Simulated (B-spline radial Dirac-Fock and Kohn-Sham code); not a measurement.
Model: Dirac-Fock (average of configuration) total-energy differences with a finite nucleus, the Breit interaction including its frequency dependence, and self-energy and vacuum-polarisation corrections. Program: a B-spline atomic structure program. Free neutral atoms.

Task: Order these X-ray lines by photon energy, lowest first.
A. Cm Kβ2'
B. Ac Kα1
C. Rn Kβ3
D. Bi Kβ1
E. U Kα2
F. Rn Kα1

Result: F (83780.4 eV), D (87338.6 eV), B (90881.4 eV), C (94233.9 eV), E (94643.5 eV), A (127016.0 eV).

Values without a named source are computed, but for edge energies of neutral atoms, which are taken from tables.
